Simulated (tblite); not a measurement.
Parent: `[F:1][C@H:2]1[CH2:3][SiH2:4][S:5][CH2:6][S:7]1` with F1–C2–C3–Si4 54°, C2–C3–Si4–S5 56°, C3–Si4–S5–C6 -48°, Si4–S5–C6–S7 64°, C3H7FS2Si.

Computed geometry: GFN2-xTB, gas phase. One conformer each, not checked by frequencies here.

```json
{"coordinate of the parent": "F1–C2", "value": "1.373 Å"}
{"coordinate of the parent": "C2–C3", "value": "1.515 Å"}
{"coordinate of the parent": "C3–Si4", "value": "1.910 Å"}
{"coordinate of the parent": "Si4–S5", "value": "2.150 Å"}
{"coordinate of the parent": "S5–C6", "value": "1.823 Å"}
{"coordinate of the parent": "C6–S7", "value": "1.812 Å"}
{"coordinate of the parent": "C2–S7", "value": "1.834 Å"}
{"coordinate of the parent": "F1–C2–C3", "value": "110.0°"}
{"coordinate of the parent": "F1–C2–S7", "value": "109.2°"}
{"coordinate of the parent": "C3–C2–S7", "value": "113.4°"}
{"coordinate of the parent": "C2–C3–Si4", "value": "112.7°"}
{"coordinate of the parent": "C3–Si4–S5", "value": "107.4°"}
{"coordinate of the parent": "Si4–S5–C6", "value": "98.2°"}
{"coordinate of the parent": "S5–C6–S7", "value": "115.7°"}
{"coordinate of the parent": "C2–S7–C6", "value": "100.0°"}
```

Q: How does the shared frame change in `[CH2:1]=[CH:2][C@@H:3]1[SiH2:4][S:5][CH2:6][S:7][C@@H:8]1[F:9]` with C1–C2–C3–Si4 -104°, C2–C3–Si4–S5 180°, C3–Si4–S5–C6 49°, Si4–S5–C6–S7 -63°, S5–C6–S7–C8 72°, C5H9FS2Si? Atoms pair as F1 = F9, C2 = C8, C3 = C3, Si4 = Si4, S5 = S5, C6 = C6, S7 = S7 (parent first).

A: 
```tsv
parent	relative	value in the relative	change
F1–C2	F9–C8	1.373 Å	0.000
C2–C3	C8–C3	1.521 Å	+0.006
C3–Si4	C3–Si4	1.918 Å	+0.008
Si4–S5	Si4–S5	2.149 Å	-0.001
S5–C6	S5–C6	1.825 Å	+0.002
C6–S7	C6–S7	1.812 Å	0.000
C2–S7	C8–S7	1.832 Å	-0.002
F1–C2–C3	F9–C8–C3	110.4°	+0.4
F1–C2–S7	F9–C8–S7	109.2°	0.0
C3–C2–S7	C3–C8–S7	113.1°	-0.3
C2–C3–Si4	C8–C3–Si4	110.9°	-1.8
C3–Si4–S5	C3–Si4–S5	106.9°	-0.5
Si4–S5–C6	Si4–S5–C6	98.4°	+0.2
S5–C6–S7	S5–C6–S7	115.9°	+0.2
C2–S7–C6	C8–S7–C6	100.2°	+0.2
```

Of the parent's bonds, C3–Si4 changes most (+0.008 Å). Bonds of the relative outside the shared frame: C1=C2 1.320, C2–C3 1.493 Å. Point group C1 → C1.

Q: How does the shared frame change in `[F:1][C@@H:2]1[S:3][CH2:4][S:5][SiH2:6][C@@H:7]1[CH:8]1[CH2:9][CH2:10]1` with Si6–C7–C8–C9 153°, F1–C2–S3–C4 -51°, C2–S3–C4–S5 -73°, S3–C4–S5–Si6 63°, C4–S5–Si6–C7 -48°, C6H11FS2Si? Atoms pair as F1 = F1, C2 = C2, C3 = C7, Si4 = Si6, S5 = S5, C6 = C4, S7 = S3 (parent first).

A: 
```
   parent   relative  value in the relative  change
    F1–C2      F1–C2                1.374 Å  +0.001
    C2–C3      C2–C7                1.521 Å  +0.006
   C3–Si4     C7–Si6                1.912 Å  +0.002
   Si4–S5     Si6–S5                2.149 Å  -0.001
    S5–C6      S5–C4                1.824 Å  +0.001
    C6–S7      C4–S3                1.812 Å   0.000
    C2–S7      C2–S3                1.832 Å  -0.002
 F1–C2–C3   F1–C2–C7                 110.2°    +0.2
 F1–C2–S7   F1–C2–S3                 109.2°     0.0
 C3–C2–S7   C7–C2–S3                 113.3°    -0.1
C2–C3–Si4  C2–C7–Si6                 111.6°    -1.1
C3–Si4–S5  C7–Si6–S5                 107.8°    +0.4
Si4–S5–C6  Si6–S5–C4                  98.6°    +0.4
 S5–C6–S7   S5–C4–S3                 115.8°    +0.1
 C2–S7–C6   C2–S3–C4                  99.9°    -0.1
```

Of the parent's bonds, C2–C3 changes most (+0.006 Å). Bonds of the relative outside the shared frame: C7–C8 1.513, C8–C9 1.499, C9–C10 1.499, C8–C10 1.497 Å. Point group C1 → C1.

Q: How does the shared frame change in `[CH2:1]=[C:2]([CH3:3])[C@@H:4]1[SiH2:5][S:6][CH2:7][S:8][C@@H:9]1[F:10]` with C1–C2–C4–Si5 92°, C2–C4–Si5–S6 174°, C4–Si5–S6–C7 48°, Si5–S6–C7–S8 -61°, S6–C7–S8–C9 71°, C6H11FS2Si? Atoms pair as F1 = F10, C2 = C9, C3 = C4, Si4 = Si5, S5 = S6, C6 = C7, S7 = S8 (parent first).

A: 
```json
{"parent": "F1–C2", "relative": "F10–C9", "value in the relative": "1.373 Å", "change": "0.000"}
{"parent": "C2–C3", "relative": "C9–C4", "value in the relative": "1.519 Å", "change": "+0.004"}
{"parent": "C3–Si4", "relative": "C4–Si5", "value in the relative": "1.917 Å", "change": "+0.007"}
{"parent": "Si4–S5", "relative": "Si5–S6", "value in the relative": "2.151 Å", "change": "+0.001"}
{"parent": "S5–C6", "relative": "S6–C7", "value in the relative": "1.824 Å", "change": "+0.001"}
{"parent": "C6–S7", "relative": "C7–S8", "value in the relative": "1.812 Å", "change": "0.000"}
{"parent": "C2–S7", "relative": "C9–S8", "value in the relative": "1.835 Å", "change": "+0.001"}
{"parent": "F1–C2–C3", "relative": "F10–C9–C4", "value in the relative": "111.5°", "change": "+1.5"}
{"parent": "F1–C2–S7", "relative": "F10–C9–S8", "value in the relative": "108.4°", "change": "-0.8"}
{"parent": "C3–C2–S7", "relative": "C4–C9–S8", "value in the relative": "112.0°", "change": "-1.4"}
{"parent": "C2–C3–Si4", "relative": "C9–C4–Si5", "value in the relative": "110.0°", "change": "-2.7"}
{"parent": "C3–Si4–S5", "relative": "C4–Si5–S6", "value in the relative": "106.3°", "change": "-1.1"}
{"parent": "Si4–S5–C6", "relative": "Si5–S6–C7", "value in the relative": "99.4°", "change": "+1.2"}
{"parent": "S5–C6–S7", "relative": "S6–C7–S8", "value in the relative": "116.2°", "change": "+0.5"}
{"parent": "C2–S7–C6", "relative": "C9–S8–C7", "value in the relative": "99.6°", "change": "-0.4"}
```

Of the parent's bonds, C3–Si4 changes most (+0.007 Å). Bonds of the relative outside the shared frame: C1=C2 1.324, C2–C3 1.498, C2–C4 1.504 Å. Point group C1 → C1.

Q: How does the shared frame change in `[CH3:1][C@@H:2]1[SiH2:3][S:4][CH2:5][S:6][C@@H:7]1[F:8]` with C1–C2–Si3–S4 -179°, C2–Si3–S4–C5 48°, Si3–S4–C5–S6 -63°, S4–C5–S6–C7 72°, C4H9FS2Si? Atoms pair as F1 = F8, C2 = C7, C3 = C2, Si4 = Si3, S5 = S4, C6 = C5, S7 = S6 (parent first).

A: 
| parent | relative | value in the relative | change |
| --- | --- | --- | --- |
| F1–C2 | F8–C7 | 1.374 Å | +0.001 |
| C2–C3 | C7–C2 | 1.520 Å | +0.005 |
| C3–Si4 | C2–Si3 | 1.912 Å | +0.002 |
| Si4–S5 | Si3–S4 | 2.149 Å | -0.001 |
| S5–C6 | S4–C5 | 1.823 Å | 0.000 |
| C6–S7 | C5–S6 | 1.811 Å | -0.001 |
| C2–S7 | C7–S6 | 1.833 Å | -0.001 |
| F1–C2–C3 | F8–C7–C2 | 110.2° | +0.2 |
| F1–C2–S7 | F8–C7–S6 | 109.1° | -0.1 |
| C3–C2–S7 | C2–C7–S6 | 113.5° | +0.1 |
| C2–C3–Si4 | C7–C2–Si3 | 111.1° | -1.6 |
| C3–Si4–S5 | C2–Si3–S4 | 107.7° | +0.3 |
| Si4–S5–C6 | Si3–S4–C5 | 98.5° | +0.3 |
| S5–C6–S7 | S4–C5–S6 | 115.8° | +0.1 |
| C2–S7–C6 | C7–S6–C5 | 100.1° | +0.1 |

Of the parent's bonds, C2–C3 changes most (+0.005 Å). Bonds of the relative outside the shared frame: C1–C2 1.527 Å. Point group C1 → C1.

Time and hardware: 5 timed runs behind this (GFN2-xTB geometry optimisation; inputs of 14 to 21 atoms) took 0.49 to 1.3 s of wall time each (median 0.61 s), on one thread of various Arm Neoverse and Intel Xeon processors. The hosts were shared with other jobs, which can slow a run.
